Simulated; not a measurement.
Results at the PBE0-D4/def2-TZVP geometry: zero-point energy (PBE0-D4/def2-TZVP) 151.4 kJ/mol; LUMO energy (B3LYP/def2-TZVPP) -1.85 eV; size of the dipole moment (ωB97M-V/def2-TZVPP) 0.82 D.

Which molecule gave them?
A. `N=CC1CO1`
B. `C[C@@H]1C[Si@@H]1F`
C. `[GaH2][N]1BC1`
D. `BrC1BC1`

C. The others give `BrC1BC1`: 142.4, -2.15, 1.82; `N=CC1CO1`: 209.9, -0.86, 2.03; `C[C@@H]1C[Si@@H]1F`: 243.9, 0.19, 1.25.

B3LYP here is the variant with VWN-RPA as its local correlation; programs differ in this.

Wall-clock times of runs on species here: PBE0-D4/def2-TZVP vibrational analysis (4 runs), 70 s to 4.6 min each. They ran on 2 to 4 threads of various AMD EPYC and Arm Neoverse processors. Shared hosts; development build.
